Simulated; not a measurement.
Reactions of C₂H₇InO (`C[CH](O)[InH2]`).

Calculated with an electronic-structure code (gas phase, PBE0-D4/def2-TZVP geometries, no zero-point term in ΔE). CCSD(T)/CBS adds triple-zeta CCSD(T) − MP2 to the extrapolated MP2 energy (def2 sets, frozen cores). This one scheme is used for every species, atoms too. For atomizations the MP2-based limit and the directly extrapolated one differ by several kJ/mol either way, and by 10 to 25 for some Ge, Se and Sn compounds, so smaller differences from it don't rank the levels. DFT in def2-TZVPP. No spin–orbit coupling; open shells (•) take unrestricted orbitals. Spin–orbit coupling would lower the free atoms: a little for C, O; strongly for In. Elements past krypton have def2 core potentials. Bonds to In, Se are less sure, by a few kJ/mol each and by 10 to 20 or more in all where they break to atoms, as the def2 sets lack core-valence functions. Scalar relativity is left out up to krypton. Each species was taken in one conformer, which may not be the lowest. Close contacts that the SMILES don't draw, and that count in the energies: In···S 2.82 Å in `CS[CH](O)[InH2]`.

```json
{"reaction": "`C[CH](O)[InH2]` + H₂ → `[InH3]` + `CCO`", "CCSD(T)/CBS(def2) (kJ/mol)": "?"}
{"reaction": "`C[CH](O)[InH2]` + `O[SiH3]` → `[SiH3][O][InH2]` + `CCO`", "CCSD(T)/CBS(def2) (kJ/mol)": "-106"}
{"reaction": "`C[CH](O)[InH2]` + H₂Se → `[SeH][InH2]` + `CCO`", "CCSD(T)/CBS(def2) (kJ/mol)": "-164"}
{"reaction": "`C[CH](O)[InH2]` + CH₃NH₂ → `C[NH][InH2]` + `CCO`", "CCSD(T)/CBS(def2) (kJ/mol)": "?"}
{"reaction": "`C[CH](O)[InH2]` + H₂Se → `CC(O)[SeH]` + `[InH3]`", "CCSD(T)/CBS(def2) (kJ/mol)": "8"}
{"reaction": "`C[CH](O)[InH2]` + H₂ → `C[CH2][InH2]` + H₂O", "CCSD(T)/CBS(def2) (kJ/mol)": "?"}
{"reaction": "`C[CH](O)[InH2]` → `C[O][InH][CH3]`", "CCSD(T)/CBS(def2) (kJ/mol)": "-97"}
{"reaction": "`C[CH](O)[InH2]` + H–F → `C[CH](F)[InH2]` + H₂O", "CCSD(T)/CBS(def2) (kJ/mol)": "0"}
{"reaction": "`C[CH](O)[InH2]` → 2 C• + 7 H• + In• + O•", "CCSD(T)/CBS(def2) (kJ/mol)": "3616"}
{"reaction": "`C[CH](O)[InH2]` + CH₃SH → `CS[CH](O)[InH2]` + CH₄", "CCSD(T)/CBS(def2) (kJ/mol)": "-30"}
```

Q: Fill in the missing values. (Best estimate.)

A: Computed: `C[CH](O)[InH2]` + H₂ → `[InH3]` + `CCO`: -52.8 kJ/mol; `C[CH](O)[InH2]` + CH₃NH₂ → `C[NH][InH2]` + `CCO`: -64.4 kJ/mol; `C[CH](O)[InH2]` + H₂ → `C[CH2][InH2]` + H₂O: -114.8 kJ/mol.

Largest T1 diagnostic: 0.016, for `C[NH][InH2]`.

Wall times of runs on species here (2 to 12 atoms): PBE0-D4/def2-TZVPP single point (19 runs), 0.05 to 4.8 s each on 2 to 4 threads, plus one NVIDIA H100 GPU for one of the runs; CCSD(T)/def2-TZVPP single point (19 runs), 0.1 s to 12 min each on 2 to 4 threads, plus one NVIDIA H100 GPU for one of the runs; PBE0-D4/def2-TZVP relaxation (19 runs), 0.15 to 98 s each on 2 to 4 threads, plus one NVIDIA H100 GPU for one of the runs; PBE0-D4/def2-TZVP vibrational analysis (17 runs), 0.15 s to 3.6 min each on 2 to 4 threads. They ran on various AMD EPYC, Arm Neoverse and Intel Xeon processors (where recorded). Some hosts and some GPUs were shared, so the times are rough. The program was a development build.
